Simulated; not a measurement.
Question: Isoelectronic series with 11 electrons, all held in the configuration [Ne] 3s1, which need not be the ground one along the series. Calculated with a radial shooting solver on a logarithmic mesh with Libxc functionals: scalar-relativistic Kohn-Sham, PBE, spin-polarised, spherical densities, finite nucleus; open shells are filled with parallel spins first (spin-orbit coupling, left out, can overturn this in heavy ions); Fermi nuclear charge, rms radius of each element as measured or else 0.836 A^(1/3) + 0.57 fm. Total energies (hartree) and mean radii <r> (bohr) (* marks an orbital that is empty in some or all of the ions):

ion    E (hartree)  3p up*  3s down*   3s up  2p down
W63+   -11319.3759  0.1789    0.1825  0.1827  0.06815
Os65+  -12010.9453  0.1733    0.1764  0.1766  0.06604
Pt67+  -12728.2826  0.1680    0.1706  0.1708  0.06404
Hg69+  -13472.0818  0.1630    0.1651  0.1653  0.06214
Pb71+  -14243.1743  0.1582    0.1598  0.1600  0.06034
Po73+  -15042.3796  0.1537    0.1548  0.1549  0.05862
Rn75+  -15870.5060  0.1493    0.1500  0.1501  0.05698
Ra77+  -16728.9559  0.1452    0.1454  0.1455  0.05542
Th79+  -17618.5153  0.1413    0.1410  0.1411  0.05392
U81+   -18540.4228  0.1376    0.1367  0.1368  0.05249
Pu83+  -19496.1767  0.1340    0.1326  0.1327  0.05112
Cm85+  -20487.8125  0.1305    0.1287  0.1287  0.04980
Cf87+  -21515.6439  0.1272    0.1248  0.1249  0.04854
Fm89+  -22581.8255  0.1241    0.1212  0.1212  0.04732
No91+  -23688.6246  0.1211    0.1176  0.1176  0.04615
Rf93+  -24837.3835  0.1181    0.1141  0.1142  0.04502
Hs97+  -27272.9995  0.1126    0.1075  0.1075  0.04289
Ds99+  -28562.8846  0.1100    0.1043  0.1043  0.04188

Estimate the row of Sg95+.

Answer: E (hartree) -26031.3862; 3p up* 0.1153; 3s down* 0.1107; 3s up 0.1108; 2p down 0.04394.

Time and hardware: 19 timed runs behind this took 0.11 to 0.13 s of wall time each (median 0.12 s), on one thread (processor not recorded).
